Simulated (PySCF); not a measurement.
C₂H₄AlCl₂N, neutral, multiplicity 1. Atoms are numbered in the order given.

```xyz
10

Al     0.6175    -0.8511    -0.1117
H      1.8851    -1.1436    -0.9979
Cl     0.9099    -0.5933     1.9899
Cl    -1.2213    -1.7913    -0.6631
C     -0.5159     3.5015    -1.1668
C     -0.1352     2.1366    -0.8562
N      0.1610     1.0523    -0.6045
H     -1.5603     3.5233    -1.5128
H      0.1374     3.9000    -1.9575
H     -0.4188     4.1258    -0.2658
```
Charge 0, spin multiplicity 1.

Coordinates come from a B3LYP-D3(BJ)/def2-SVP optimisation. The structure was generated by enumeration; whether it is a known compound was not checked.

Method: M06-2X/def2-TZVP in PySCF.

The molecule is in vacuum.

| Property | Value |
|---|---|
| total energy | -1296.34015 hartree |
| highest occupied level | -9.19 eV |
| lowest empty level | -0.34 eV |
| orbital gap | 8.86 eV |
| dipole moment | 9.61 D |
| quadrupole, principal values (traceless, Buckingham form, about the centre of nuclear charge) | -18.04, -11.04, 29.09 D·Å |
| mean static polarisability | 76.5 bohr³ (11.34 Å³) |
| polarisability, principal values | 64.8, 73.8, 91.0 bohr³ |
